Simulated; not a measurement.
`CC(C)(C)S` + `C[SeH]` → `C[Se]C` + `CC(C)S`  (substitution at a C–C bond)

Isolated molecules relaxed with PBE0-D4/def2-TZVP; ΔE leaves out vibrations. CCSD(T)/CBS is the MP2 limit (def2-TZVPP, def2-QZVPP) plus CCSD(T) − MP2 in def2-TZVPP, frozen cores. DFT in def2-TZVPP. B3LYP here is the variant with VWN-RPA as its local correlation; programs differ in this. HSE06 is defined as in plane-wave codes. For Se outer-core shells are correlated without core-valence functions, which leaves a few kJ/mol of doubt a bond. Scalar relativity is left out up to krypton. One conformer a species, not always the lowest.

`CC(C)(C)S`:

Z-matrix (Å, degrees):
```
C
C 1 1.522
H 1 1.095 2 110.0
H 1 1.091 2 111.0 3 120.1
H 1 1.093 2 111.2 3 -119.4
C 2 1.524 1 110.4 3 -62.0
C 2 1.522 1 110.7 3 60.5
S 2 1.836 1 110.1 3 -177.5
H 6 1.092 2 111.2 1 -179.2
H 6 1.092 2 111.2 1 -58.2
H 6 1.093 2 109.5 1 61.3
H 7 1.095 2 110.0 1 -60.5
H 7 1.091 2 111.0 1 179.3
H 7 1.093 2 111.2 1 58.9
H 8 1.343 2 96.7 1 -61.2
```

`C[SeH]`:

```xyz
6

C     0.306    0.286    0.350
Se   -0.231   -0.358   -1.409
H    -0.498    0.855    0.811
H     1.160    0.940    0.182
H     0.609   -0.544    0.985
H    -1.346   -1.179   -0.920
```

`C[Se]C`:

Z-matrix (Å, degrees):
```
C
Se 1 1.940
H 1 1.089 2 107.0
H 1 1.090 2 110.4 3 118.8
H 1 1.090 2 110.4 3 -118.8
C 2 1.940 1 96.9 3 -179.9
H 6 1.090 2 110.4 1 -61.2
H 6 1.090 2 110.4 1 61.1
H 6 1.089 2 107.0 1 180.0
```

`CC(C)S`:

Z-matrix (Å, degrees):
```
C
C 1 1.518
H 1 1.090 2 111.4
H 1 1.094 2 110.6 3 120.1
H 1 1.094 2 110.4 3 -120.8
C 2 1.518 1 112.3 3 178.7
S 2 1.822 1 111.9 3 -54.5
H 2 1.095 1 109.0 3 57.8
H 6 1.094 2 110.6 1 61.2
H 6 1.095 2 110.4 1 -57.9
H 6 1.090 2 111.4 1 -178.7
H 7 1.344 2 96.4 1 -63.5
```

**Question.** Is it downhill or uphill in electronic energy at CCSD(T)/CBS, and by how much? (Best estimate.)

**Answer.** The calculation gave: Uphill: ΔE = +9.1 kJ/mol.

**Question.** What do these levels give: BLYP-D4, B3LYP-D4, r2SCANh-D4, r2SCAN0-D4, BHLYP-D4, B2PLYP, B3LYP, HSE06, LC-ωPBE, HF/def2-SVP, SCS-MP2/def2-QZVPP, CCSD/CBS(def2)? (Estimate.)

**Answer.** The calculation gave: BLYP-D4 2.7, B3LYP-D4 4.2, r2SCANh-D4 7.2, r2SCAN0-D4 7.8, BHLYP-D4 6.1, B2PLYP 3.0, B3LYP -1.5, HSE06 2.4, LC-ωPBE 5.6, HF/def2-SVP 12.1, SCS-MP2/def2-QZVPP 7.2, CCSD/CBS(def2) 8.1 kJ/mol.

Largest T1 diagnostic among the species: 0.009.

At CCSD(T), def2-SVP lies +17.1 kJ/mol from the extrapolated value and def2-TZVPP +0.6 kJ/mol. The D4 term adds +5.8 kJ/mol with B3LYP and +3.2 kJ/mol with PBE0; it sums over pairs of atoms, weighted by their polarisabilities, and B3LYP, whose exchange is more repulsive, gets the larger term.

Wall times of runs on species here (6 to 15 atoms): BLYP-D4/def2-TZVPP single point (4 runs), 1.2 to 2.8 s each on 2 to 4 threads; BHLYP-D4/def2-TZVPP single point (4 runs), 1.6 to 4.6 s each on 2 to 4 threads; B3LYP-D4/def2-TZVPP single point (4 runs), 2 to 7 s each on 2 to 4 threads; LC-wPBE/def2-TZVPP single point, 4.5 s on 4 threads; MP2/def2-QZVPP single point (4 runs), 9.5 to 52 s each on 2 to 4 threads; PBE0-D4/def2-TZVP vibrational analysis (4 runs), 43 s to 5.1 min each on 2 to 4 threads. The processor was Intel Xeon (where recorded). Some hosts were shared with other jobs. The program was a development build.
